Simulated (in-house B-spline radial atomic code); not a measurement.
Whole-atom quantities along the 88-electron series, configuration 1s2 2s2 2p6 3s2 3p6 3d10 4s2 4p6 4d10 4f14 5s2 5p6 5d10 5f5/2(6) 5f7/2(2) 6s2. Breit and QED terms are first order and not part of the total energy; the density at the nucleus is averaged over the nuclear charge. Computed with a radial B-spline atomic code at the basis-set limit: Dirac-Hartree-Fock, jj configuration that fills j = l - 1/2 first, finite nuclei.

For ions that NIST doesn't list, the configuration is carried over from the isoelectronic series.

```json
{"ion": "Lr15+", "Z": "103", "E/Z² (Eh)": "-3.5478", "Σ<r²> (bohr²)": "20.04", "n(0)/Z³ (bohr⁻³)": "12.265", "Lamb diamagnetic shielding (ppm)": "17139.9", "repulsion over attraction": "0.12337", "Breit energy (eV)": "1512.67", "vacuum polarisation (eV)": "-437.38"}
{"ion": "Rf16+", "Z": "104", "E/Z² (Eh)": "-3.57", "Σ<r²> (bohr²)": "19.083", "n(0)/Z³ (bohr⁻³)": "12.972", "Lamb diamagnetic shielding (ppm)": "17466.7", "repulsion over attraction": "0.12199", "Breit energy (eV)": "1569.42", "vacuum polarisation (eV)": "-466.57"}
{"ion": "Db17+", "Z": "105", "E/Z² (Eh)": "-3.5924", "Σ<r²> (bohr²)": "18.203", "n(0)/Z³ (bohr⁻³)": "13.73", "Lamb diamagnetic shielding (ppm)": "17801", "repulsion over attraction": "0.12059", "Breit energy (eV)": "1628.05", "vacuum polarisation (eV)": "-497.84"}
{"ion": "Sg18+", "Z": "106", "E/Z² (Eh)": "-3.615", "Σ<r²> (bohr²)": "17.39", "n(0)/Z³ (bohr⁻³)": "14.541", "Lamb diamagnetic shielding (ppm)": "18143.4", "repulsion over attraction": "0.11919", "Breit energy (eV)": "1688.62", "vacuum polarisation (eV)": "-531.36"}
{"ion": "Bh19+", "Z": "107", "E/Z² (Eh)": "-3.6378", "Σ<r²> (bohr²)": "16.636", "n(0)/Z³ (bohr⁻³)": "15.411", "Lamb diamagnetic shielding (ppm)": "18494.2", "repulsion over attraction": "0.11777", "Breit energy (eV)": "1751.21", "vacuum polarisation (eV)": "-567.31"}
{"ion": "Hs20+", "Z": "108", "E/Z² (Eh)": "-3.6609", "Σ<r²> (bohr²)": "15.935", "n(0)/Z³ (bohr⁻³)": "16.375", "Lamb diamagnetic shielding (ppm)": "18854.5", "repulsion over attraction": "0.11634", "Breit energy (eV)": "1815.94", "vacuum polarisation (eV)": "-606.06"}
{"ion": "Mt21+", "Z": "109", "E/Z² (Eh)": "?", "Σ<r²> (bohr²)": "?", "n(0)/Z³ (bohr⁻³)": "?", "Lamb diamagnetic shielding (ppm)": "?", "repulsion over attraction": "?", "Breit energy (eV)": "?", "vacuum polarisation (eV)": "?"}
{"ion": "Ds22+", "Z": "110", "E/Z² (Eh)": "-3.7077", "Σ<r²> (bohr²)": "14.671", "n(0)/Z³ (bohr⁻³)": "18.264", "Lamb diamagnetic shielding (ppm)": "19600.4", "repulsion over attraction": "0.11347", "Breit energy (eV)": "1951.78", "vacuum polarisation (eV)": "-690.88"}
{"ion": "Rg23+", "Z": "111", "E/Z² (Eh)": "-3.7317", "Σ<r²> (bohr²)": "14.098", "n(0)/Z³ (bohr⁻³)": "19.427", "Lamb diamagnetic shielding (ppm)": "19990.7", "repulsion over attraction": "0.11201", "Breit energy (eV)": "2023.35", "vacuum polarisation (eV)": "-738.74"}
{"ion": "Cn24+", "Z": "112", "E/Z² (Eh)": "-3.7559", "Σ<r²> (bohr²)": "13.56", "n(0)/Z³ (bohr⁻³)": "20.619", "Lamb diamagnetic shielding (ppm)": "20391.4", "repulsion over attraction": "0.11055", "Breit energy (eV)": "2097.35", "vacuum polarisation (eV)": "-789.85"}
{"ion": "Fl26+", "Z": "114", "E/Z² (Eh)": "?", "Σ<r²> (bohr²)": "?", "n(0)/Z³ (bohr⁻³)": "?", "Lamb diamagnetic shielding (ppm)": "?", "repulsion over attraction": "?", "Breit energy (eV)": "?", "vacuum polarisation (eV)": "?"}
{"ion": "Mc27+", "Z": "115", "E/Z² (Eh)": "?", "Σ<r²> (bohr²)": "?", "n(0)/Z³ (bohr⁻³)": "?", "Lamb diamagnetic shielding (ppm)": "?", "repulsion over attraction": "?", "Breit energy (eV)": "?", "vacuum polarisation (eV)": "?"}
{"ion": "Lv28+", "Z": "116", "E/Z² (Eh)": "-3.8565", "Σ<r²> (bohr²)": "11.701", "n(0)/Z³ (bohr⁻³)": "26.446", "Lamb diamagnetic shielding (ppm)": "22124", "repulsion over attraction": "0.1046", "Breit energy (eV)": "2420.82", "vacuum polarisation (eV)": "-1037.22"}
{"ion": "Ts29+", "Z": "117", "E/Z² (Eh)": "-3.8828", "Σ<r²> (bohr²)": "11.297", "n(0)/Z³ (bohr⁻³)": "28.223", "Lamb diamagnetic shielding (ppm)": "22594.1", "repulsion over attraction": "0.10308", "Breit energy (eV)": "2509.28", "vacuum polarisation (eV)": "-1111.84"}
{"ion": "Og30+", "Z": "118", "E/Z² (Eh)": "-3.9095", "Σ<r²> (bohr²)": "10.915", "n(0)/Z³ (bohr⁻³)": "30.143", "Lamb diamagnetic shielding (ppm)": "23080.8", "repulsion over attraction": "0.10155", "Breit energy (eV)": "2601.09", "vacuum polarisation (eV)": "-1192.44"}
```

(1) Fill in the row of Mt21+.

(2) Fill in the row of Fl26+.

(3) Fill in the row of Mc27+.

(4) With what power of Z does the column «Σ<r²> (bohr²)» change over this range?

Results:

(1) E/Z² (Eh): -3.6841; Σ<r²> (bohr²): 15.282; n(0)/Z³ (bohr⁻³): 17.264; Lamb diamagnetic shielding (ppm): 19222.2; repulsion over attraction: 0.11491; Breit energy (eV): 1882.69; vacuum polarisation (eV): -646.85.

(2) E/Z² (Eh): -3.8054; Σ<r²> (bohr²): 12.577; n(0)/Z³ (bohr⁻³): 23.295; Lamb diamagnetic shielding (ppm): 21230; repulsion over attraction: 0.1076; Breit energy (eV): 2253.31; vacuum polarisation (eV): -904.16.

(3) E/Z² (Eh): -3.8308; Σ<r²> (bohr²): 12.127; n(0)/Z³ (bohr⁻³): 24.85; Lamb diamagnetic shielding (ppm): 21670.4; repulsion over attraction: 0.1061; Breit energy (eV): 2335.61; vacuum polarisation (eV): -968.46.

(4) A fit of the logarithm of its size against log Z from Z = 103 to 118 has slope -4.45. Unscreened non-relativistic hydrogenic orbitals would give -2.

Run times: 15 timed runs behind this needed 0.86 to 1.6 s of wall time each (median 1.3 s), on one thread (processor not recorded).
